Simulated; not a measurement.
Neutral uranium, configuration [Rn] 5f3 6d1 7s2 (the NIST ground configuration).

Method: Dirac Kohn-Sham, PBEsol, spin-unpolarised, spherical densities, point nucleus; open shells are shared between the two j in proportion to 2j + 1; computed with a radial shooting solver on a logarithmic mesh with Libxc functionals.

Energy parts (eV):
total: -763986.02
kinetic: 937567.08
electron-nucleus: -1973691.95
Hartree: 284974.51
exchange-correlation: -12835.66

Orbitals (lengths in bohr, moments of r in powers of bohr; r(max) is where P^2 peaks; r(90%) holds 90 % of the orbital's charge):
orbital     occ.  eigenvalue (eV)      <r^2>      <r>    r(max)  r(90%)  small-component weight
1s1/2          2        -115798.2  0.0002614  0.01364  0.008112  0.0253                1.28e-01
2s1/2          2        -21625.74   0.003854  0.05650   0.04853  0.0894                3.01e-02
2p1/2          2        -20848.78   0.002657  0.04577   0.03464  0.0775                3.02e-02
2p3/2          4        -17020.91   0.003823  0.05600   0.04358  0.0910                2.55e-02
3s1/2          2        -5458.339    0.02494   0.1471    0.1370   0.217                1.03e-02
3p1/2          2        -5106.256    0.02241   0.1383    0.1268   0.209                1.03e-02
3p3/2          4        -4224.298    0.02854   0.1567    0.1446   0.235                8.89e-03
3d3/2          4        -3668.586    0.02142   0.1351    0.1112   0.210                8.78e-03
3d5/2          6        -3489.713    0.02305   0.1405    0.1159   0.217                8.44e-03
4s1/2          2        -1390.221     0.1157   0.3200    0.3049   0.458                3.74e-03
4p1/2          2        -1231.871     0.1155   0.3184    0.3009   0.462                3.64e-03
4p3/2          4        -1001.850     0.1431   0.3550    0.3355   0.513                3.11e-03
4d3/2          4        -750.1921     0.1426   0.3517    0.3232   0.521                2.90e-03
4d5/2          6        -707.9133     0.1514   0.3627    0.3332   0.537                2.77e-03
4f5/2          6        -377.1393     0.1453   0.3521    0.2833   0.546                2.43e-03
4f7/2          8        -366.1257     0.1497   0.3575    0.2877   0.554                2.38e-03
5s1/2          2        -308.7790     0.4983   0.6675    0.6340   0.943                1.20e-03
5p1/2          2        -247.3782     0.5422   0.6948    0.6526   0.989                1.11e-03
5p3/2          4        -192.8787     0.6727   0.7741    0.7247    1.10                9.25e-04
5d3/2          4        -103.2542     0.8564   0.8682    0.7840    1.26                7.32e-04
5d5/2          6         -95.1825     0.9131   0.8965    0.8078    1.31                6.92e-04
6s1/2          2         -47.6561      2.426    1.474     1.351    2.09                2.92e-04
6p1/2          2         -29.9487      3.064    1.651     1.475    2.38                2.32e-04
6p3/2          4         -21.0486      4.043    1.894     1.671    2.74                1.77e-04
7s1/2          2          -4.2742      18.50    4.046     3.481    5.91                3.64e-05
5f5/2    1.28571          -3.7197      2.768    1.478     1.054    2.43                2.94e-04
5f7/2    1.71429          -2.8901      3.020    1.535     1.075    2.54                2.78e-04
6d3/2        0.4          -2.6607      11.89    3.151     2.345    4.98                6.37e-05
6d5/2        0.6          -2.1671      13.69    3.373     2.477    5.36                5.53e-05

The highest occupied level is 6d5/2 at -2.167 eV. Summed over all electrons, <r^2> = 104.6 bohr^2, which gives a Langevin (diamagnetic) susceptibility term of -82.8 x 10^-6 cm^3/mol.

The run behind this took 0.32 s (wall time) on one thread of Arm Neoverse N1. The host was shared, so the time is rough.
